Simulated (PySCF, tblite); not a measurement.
Isomers of [C6H11FN3]+ (charge +1), one GFN2-xTB conformer each. Single-point energies are computed at PBE0/pcSseg-1 (PySCF, gas phase, no added dispersion term), electronic only.

```
             SMILES  GFN2-xTB relative energy (kJ/mol)
CCn1n[n+](C)c(C)c1F                                0.0
CC(C)[n+]1nn(C)cc1F                               23.3
```

Conformers: `[CH3:1][CH2:2][n:3]1[n:4][n+:5]([CH3:6])[c:7]([CH3:8])[c:9]1[F:10]` (charge +1) with C1–C2–N3–N4 -101°; `[CH3:1][CH:2]([CH3:3])[n+:4]1[n:5][n:6]([CH3:7])[cH:8][c:9]1[F:10]` (charge +1) with C1–C2–N4–N5 -49°.

Problem. What does PBE0/pcSseg-1 give for the same structures?

Solution. 
| SMILES | PBE0/pcSseg-1 E (Eh) | PBE0/pcSseg-1 (kJ/mol) | GFN2-xTB (kJ/mol) | point group |
| --- | --- | --- | --- | --- |
| CCn1n[n+](C)c(C)c1F | -498.47492 | 0.0 | 0.0 | C1 |
| CC(C)[n+]1nn(C)cc1F | -498.46548 | 24.8 | 23.3 | C1 |

Both levels put the same isomer lowest. 

Problem. Which frontier levels and rotational constants go with these structures?

Solution. 
| SMILES | HOMO (eV, PBE0/pcSseg-1) | LUMO (eV) | A, B, C (MHz) |
| --- | --- | --- | --- |
| CCn1n[n+](C)c(C)c1F | -12.52 | -5.76 | 2155, 1076, 773.9 |
| CC(C)[n+]1nn(C)cc1F | -13.03 | -5.97 | 1900, 1094, 814.7 |

Problem. What happens when harmonic zero-point energies from GFN2-xTB frequencies are added?

Solution. 
```json
{"SMILES": "CCn1n[n+](C)c(C)c1F", "ZPE (kJ/mol)": "450.0", "electronic (kJ/mol)": "0.0", "with ZPE (kJ/mol)": "0.0"}
{"SMILES": "CC(C)[n+]1nn(C)cc1F", "ZPE (kJ/mol)": "451.3", "electronic (kJ/mol)": "24.8", "with ZPE (kJ/mol)": "26.1"}
```

The zero-point energies span 1.3 kJ/mol. The order is unchanged.

Wall times with 21 atoms in the input: PBE0/pcSseg-1 NMR shielding in PySCF (2 runs), 45 s each. They ran on one thread of Arm Neoverse V1. The hosts were shared, so the times are rough.
